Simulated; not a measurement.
The numbers below are computed, except where a source is named.
Problem. Valence configurations of the berkelium ion Bk2+ (all share [Rn]). Code: a radial shooting solver on a logarithmic mesh with Libxc functionals. Model: Dirac Kohn-Sham, LDA (Slater exchange, Perdew-Wang correlation), spin-unpolarised, spherical densities, finite nucleus; open shells fill j = l - 1/2 first; Fermi nuclear charge, rms radius 5.82 fm (estimated from 0.836 A^(1/3) + 0.57 fm). Order these by energy: 5f8 7p1; 5f6 7p3; 5f7 6d1 7p1; 5f8.5 6d0.5; 5f5 7s1 7p3; 5f7 6d2; 5f7 7p2; 5f8.5 7p0.5; 5f9; 5f4 7s2 7p3.

Solution. From the lowest, in eV above it: 5f9 0.000; 5f8.5 6d0.5 1.783; 5f8.5 7p0.5 3.323; 5f8 7p1 7.727; 5f7 6d2 10.723; 5f7 6d1 7p1 15.097; 5f7 7p2 20.281; 5f6 7p3 40.756; 5f5 7s1 7p3 60.945; 5f4 7s2 7p3 86.702. NIST lists [Rn] 5f9 as the ground configuration; this level of theory agrees among the configurations tried. The energies are those of spherical spin-averaged densities, not of single terms.

Timing: 10 timed runs behind this took 0.21 to 0.23 s of wall time each (median 0.23 s), on one thread (processor not recorded).
